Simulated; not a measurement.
A set of 12 reactions (ligand exchange), with CCSD(T)/CBS values in kJ/mol:

```tsv
reaction	ΔE
`N=[CH][AlH][OH]` + CH₃NH₂ → `C[NH][AlH][OH]` + `C=N`	-99.8
`[NH2][In]([SH])[Br]` + HBr → `[SH][In]([Br])[Br]` + NH₃	-120.6
`N=C[SiH2][SiH2]N` + CH₃SH → `CS[SiH2][SiH2]N` + `C=N`	-62.4
`[CH3][GeH2][AlH][Cl]` + CH₃NH₂ → `C[NH][AlH][Cl]` + `[CH3][GeH3]`	-73.2
`C[N](C)[Cd][SH]` + HCl → `[SH][Cd][Cl]` + `CNC`	-145.0
`C[SiH](F)P` + `[NH2][ZnH]` → `P[NH][ZnH]` + `C[SiH2]F`	35.3
`OB[SiH3]` + `OCO` → `OCOB[SiH3]` + H₂O	0.6
`NCB(N)O` + NH₃ → `NB(N)O` + CH₃NH₂	-63.0
`N[Si]1(O)CC1` + HBr → `O[Si]1(Br)CC1` + NH₃	-41.9
`BB(N)O` + `N=C(F)S` → `B/N=C(/F)S` + `NBO`	-146.7
`C[Si](C)(F)S` + HI → `C[Si](C)(F)I` + H₂S	-35.1
`BCO[SiH2][AlH2]` + `CBNC` → `BN(C)BC` + `CO[SiH2][AlH2]`	-109.0
```

Computed with an electronic-structure code on PBE0-D4/def2-TZVP structures; ΔE is electronic, products minus reactants. CCSD(T)/CBS is the MP2 limit (def2-TZVPP, def2-QZVPP) plus CCSD(T) − MP2 in def2-TZVPP, frozen cores. This one scheme is used for every species. DFT in def2-TZVPP. B3LYP here is the variant with VWN-RPA as its local correlation; programs differ in this. def2 core potentials past Kr. For Br, Cd, Ge, I, In outer-core shells are correlated without core-valence functions, which leaves a few kJ/mol of doubt a bond. Scalar relativity is left out up to krypton. Each species was taken in one conformer, which may not be the lowest.

Give the mean, mean absolute and largest difference (level minus CCSD(T)/CBS, kJ/mol) for: PBE-D4, r2SCAN-D4, B3LYP-D4, ωB97X-V, ωB97M-V, r2SCAN, PBE0, MP2/def2-TZVPP, SCS-MP2/def2-TZVPP, CCSD(T)/def2-TZVPP, SCS-MP2/def2-QZVPP, HF/CBS(def2), MP2/CBS(def2), CCSD/CBS(def2). (An estimate is asked.)

Computed: 
```
             level  mean  mean absolute  largest
            PBE-D4   4.9            7.0     11.8
         r2SCAN-D4   0.5            3.4    -10.6
          B3LYP-D4  -0.5            3.7    -14.2
           ωB97X-V   1.0            2.7      4.9
           ωB97M-V   0.1            3.2     -7.5
            r2SCAN   0.5            3.5    -10.6
              PBE0   2.0            5.5     10.3
    MP2/def2-TZVPP  -1.1            4.3     15.6
SCS-MP2/def2-TZVPP  -1.0            4.8    -10.2
CCSD(T)/def2-TZVPP   2.2            3.2     10.3
SCS-MP2/def2-QZVPP  -2.4            3.7     -9.0
      HF/CBS(def2)  -8.6           13.1    -43.7
     MP2/CBS(def2)  -3.3            4.2     -9.3
    CCSD/CBS(def2)  -1.0            2.1     -7.5
```

The largest T1 diagnostic in the set is 0.016, for `[NH2][ZnH]` (customary mark 0.02).

CCSD(T)/CBS is a level of theory with its own doubt, and the functionals carry their triple-zeta basis error, so these figures describe this set and don't rank the functionals.

Wall times of runs on species here (2 to 14 atoms): PBE-D4/def2-TZVPP single point (42 runs), 0.2 to 5.5 s each on 2 to 4 threads, plus one NVIDIA H100 GPU for 2 of the runs; B3LYP-D4/def2-TZVPP single point (42 runs), 0.25 to 9.5 s each on 2 to 4 threads, plus one NVIDIA H100 GPU for 2 of the runs; B97M-V/def2-TZVPP single point (32 runs), 0.55 to 22 s each on 2 to 4 threads; wB97M-V/def2-TZVPP single point (42 runs), 0.55 to 25 s each on 2 to 4 threads, plus one NVIDIA H100 GPU for 2 of the runs; PBE0-D4/def2-TZVP relaxation (42 runs), 0.6 to 92 s each on 2 to 4 threads, plus one NVIDIA H100 GPU for 3 of the runs; PBE0-D4/def2-TZVP vibrational analysis (32 runs), 0.8 s to 4.2 min each on 2 to 4 threads. They ran on various AMD EPYC, Arm Neoverse and Intel Xeon processors (where recorded). Some hosts and some GPUs were shared with other jobs. The program was a development build.
